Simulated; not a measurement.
```yaml
crystal:
  periodic: [false, false, false]
  atoms:
    - {symbol: C, position_ang: [-0.875682, 1.284066, -0.340482]}
    - {symbol: C, position_ang: [-0.205508, 0.145516, -0.312176]}
    - {symbol: Si, position_ang: [0.850552, -1.044242, 0.560494]}
    - {symbol: Te, position_ang: [0.106227, -1.438743, -1.744054]}
    - {symbol: H, position_ang: [-1.436333, 1.622284, -1.205660]}
    - {symbol: H, position_ang: [-0.882577, 1.932593, 0.532007]}
    - {symbol: H, position_ang: [2.269932, -0.699756, 0.804124]}
    - {symbol: H, position_ang: [0.265489, -1.858917, 1.649846]}
basis:
  gaussian: {orbitals: STO-3G}
hamiltonian: {xc: {name: HF}}
correlation: {method: mp2, frozen_orbitals: {C: 9}}
accuracy: high
scf: {lower_state_search: off}
output: {forces: true}
```

```sh
$ dft run in.yaml --threads 2 --pin off --events-out ev --progress --plain --max-ram 4352MiB
```

Shortened log:

```
Functional definition: HF
Error: "frozen_orbitals" has no count for Si
```

(1) Something in this input is off. What?

Results:

(1) Frozen orbitals are typed for one element alone, and the program wants a count for each. The program refused the input.
